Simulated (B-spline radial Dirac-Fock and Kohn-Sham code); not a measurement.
## Subshell cross sections of No, photon energy 12000 eV

System: neutral nobelium, [Rn] 5f14 7s2.

Level of theory: independent-particle photoionisation in a Dirac-Hartree-Slater potential with a Latter tail, all multipoles, thresholds from Dirac-Fock ΔSCF; an atomic code on a B-spline grid. The asymmetry parameter β is from the dipole term alone. Kinetic energies are from the vacuum level.

The last column is dσ/dΩ = σ/(4π) · [1 + β P₂(cos θ)] at θ = 90° from the polarisation vector of linearly polarised light.

```
subshell  electrons  binding (eV)  kinetic (eV)   σ (kb)     β  dσ/dΩ (kb/sr)
      3s          2        7688.0        4312.0     4.19  1.64         0.0605
   3p1/2          2        7242.5        4757.5     6.43  1.53          0.121
   3p3/2          4        5715.8        6284.2     13.0  1.61          0.202
   3d3/2          4        5034.4        6965.6     10.6  1.33          0.283
   3d5/2          6        4748.8        7251.2        ?     ?              ?
      4s          2        2107.0        9893.0     1.39  1.69         0.0169
   4p1/2          2        1898.9       10101.1     1.89  1.67         0.0247
   4p3/2          4        1477.4       10522.6     3.48  1.75         0.0352
   4d3/2          4        1152.6       10847.4     2.42  1.43         0.0548
   4d5/2          6        1078.6       10921.4     2.98  1.26         0.0883
   4f5/2          6         649.5       11350.5    0.504  0.87         0.0226
   4f7/2          8         629.2       11370.8    0.593  0.82         0.0278
      5s          2         497.8       11502.2    0.403  1.70        0.00474
   5p1/2          2         409.6       11590.4    0.514  1.69        0.00625
   5p3/2          4         300.9       11699.1    0.901  1.77        0.00814
   5d3/2          4         171.0       11829.0    0.531  1.45         0.0116
   5d5/2          6         154.8       11845.2    0.644  1.25         0.0192
   5f5/2          6         10.21       11989.8   0.0696  0.86        0.00316
   5f7/2          8          7.95       11992.1   0.0790  0.81        0.00375
      6s          2         72.35       11927.7   0.0815  1.71       0.000948
   6p1/2          2         43.76       11956.2   0.0865  1.70        0.00105
   6p3/2          4         26.48       11973.5    0.125  1.78        0.00111
      7s          2          5.47       11994.5  0.00709  1.71       8.24e-05
```

**Question.** What are σ and β for 3d5/2?

**Answer.** σ = 13.1 kb, the largest of all subshells and 20 % of the total, and β = 1.25, which gives dσ/dΩ = 0.389 kb/sr.

Values without a named source are computed, but for edge energies of neutral atoms, which are taken from tables.
